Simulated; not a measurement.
Species: Br3+. Configuration: [Ar] 3d10 4s2 4p2 (the NIST ground configuration). All-electron calculation, scalar-relativistic Kohn-Sham, r2SCAN, spin-unpolarised, spherical densities, finite nucleus; meta-GGA in the generalised Kohn-Sham scheme; Fermi nuclear charge, rms radius 4.1629 fm. Program: a radial shooting solver on a logarithmic mesh with Libxc functionals.

Normalised radial functions P(r) = r R(r), r in bohr:

r,2s,3d
0.002131,0.2834,0.0000
0.002442,0.3195,0.0000
0.002775,0.3573,0.0000
0.003179,0.4015,0.0000
0.003613,0.4472,0.0000
0.00414,0.5003,0.0001
0.004705,0.5544,0.0001
0.005348,0.6126,0.0001
0.006127,0.6786,0.0002
0.006963,0.7441,0.0002
0.007978,0.8164,0.0004
0.009067,0.8859,0.0005
0.01039,0.9596,0.0007
0.01181,1.0266,0.0011
0.01353,1.0922,0.0016
0.01537,1.1453,0.0022
0.01747,1.1858,0.0032
0.02002,1.2096,0.0047
0.02275,1.2081,0.0066
0.02607,1.1741,0.0095
0.02963,1.1051,0.0134
0.03394,0.9852,0.0192
0.03858,0.8229,0.0267
0.0442,0.5935,0.0377
0.05023,0.3230,0.0517
0.05709,0.0018,0.0705
0.06541,-0.3865,0.0971
0.07434,-0.7820,0.1298
0.08517,-1.2121,0.1747
0.0968,-1.5999,0.2282
0.1109,-1.9613,0.2986
0.126,-2.2231,0.3788
0.1444,-2.3887,0.4792
0.1641,-2.4207,0.5871
0.1865,-2.3277,0.7053
0.2137,-2.1042,0.8377
0.2429,-1.8039,0.9626
0.2783,-1.4316,1.0865
0.3163,-1.0756,1.1856
0.3624,-0.7345,1.2623
0.4118,-0.4730,1.2983
0.4718,-0.2690,1.2914
0.5363,-0.1428,1.2410
0.6095,-0.0680,1.1519
0.6983,-0.0271,1.0225
0.7936,-0.0099,0.8782
0.9093,-0.0029,0.7141
1.033,-0.0007,0.5613
1.184,-0.0001,0.4121
1.346,0.0000,0.2921
1.542,0.0000,0.1907
1.752,0.0000,0.1194
1.991,0.0000,0.0693
2.282,0.0000,0.0354
2.593,0.0000,0.0171
2.971,0.0000,0.0069
3.377,0.0000,0.0026
3.869,0.0000,0.0007
4.397,0.0000,0.0002
5.037,0.0000,0.0000
5.725,0.0000,0.0000

2s: eigenvalue -1786.1 eV, 1 radial node at r = 0.0571 bohr, <r> = 0.189 bohr, 90 % of the charge inside 0.293 bohr. 3d: eigenvalue -106.48 eV, 0 radial nodes, <r> = 0.587 bohr, 90 % of the charge inside 0.964 bohr.

Timing: the run behind this needed 0.11 s on one thread (processor not recorded).
